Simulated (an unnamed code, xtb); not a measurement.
One start, two levels: [TeO3F]−, start shape: tetrahedral.

```xyz
5

Te    -0.0157     0.0159     0.0028
O      0.5437     1.2017     1.2510
O     -0.2923     0.8763    -1.5658
O     -1.5607    -0.7525     0.5502
F      1.3248    -1.3412    -0.2382
```
Charge -1, spin multiplicity 1.

With GFN2-xTB (xtb) the first stationary point (minimum) lies 7.87 kcal/mol below the start; the intended bonds are there, in a shape that is four-coordinate with largest angles of 116° and 116°; point group C3v.

Task: What does PBE0-D3(BJ)/def2-TZVPD with def2 ECPs, restricted as run in the unnamed code give from the same start?

Result: The same connectivity: the first stationary point (minimum) lies 7.80 kcal/mol below the start; the intended bonds are there, in a shape that is four-coordinate with largest angles of 116° and 116°; point group C3v.
Distances (Å): Te1–O2 1.789, Te1–O3 1.789, Te1–O4 1.789, Te1–F5 1.912; angles (°): O2–Te1–O3 116.1, O2–Te1–O4 116.1, O2–Te1–F5 101.5, O3–Te1–O4 116.1, O3–Te1–F5 101.6, O4–Te1–F5 101.6.  Bonds are judged by distance (1.2 times the sum of covalent radii, 1.32 for bridging hydrogen, 1.5 where pieces are held stiffly; atoms across a flat four-ring of two O, N, S or halogen bridges, and doubly bridged s-block atoms, are not joined).
